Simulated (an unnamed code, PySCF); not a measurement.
System: C5H8 (charge 0, singlet). 
Geometry from a B3LYP-D3(BJ)/def2-TZVP (unnamed code) optimisation:
```xyz
13

C      2.3767    -0.1883     0.1609
C      1.0501    -0.3386     0.1786
C      0.1174     0.6739    -0.2797
C     -1.2188     0.5882    -0.2895
C     -2.0607    -0.5604     0.1651
H      3.0414    -0.9663     0.5113
H      2.8364     0.7220    -0.2065
H      0.6386    -1.2683     0.5559
H      0.5694     1.5897    -0.6497
H     -1.7699     1.4435    -0.6685
H     -2.7426    -0.2459     0.9609
H     -2.6871    -0.9258    -0.6541
H     -1.4742    -1.3980     0.5379
```
Charge 0, spin multiplicity 1.

Dipole moments at this geometry, in debye (magnitudes).

```tsv
level	program	dipole (D)
HF/def2-TZVPD	PySCF	0.57
SVWN5/def2-TZVPD	unnamed code	0.68
r2SCAN/def2-TZVPD	unnamed code	0.65
BHLYP/def2-TZVPD	unnamed code	0.58
TPSSh/def2-TZVPD	PySCF	0.58
r2SCAN0/def2-TZVPD	unnamed code	0.62
CAM-B3LYP/def2-TZVPD	unnamed code	0.59
LC-wPBE/def2-TZVPD	unnamed code	0.56
wB97X-V/def2-TZVPD	unnamed code	0.57
CCSD(T)/aug-cc-pVDZ	unnamed code	0.48
```

Measured: 0.50 D (NIST CCCBDB, as tabulated in the package chemicals), a vibrational average, which may belong to another conformer or a mix. This is an older compilation, not checked against later work.
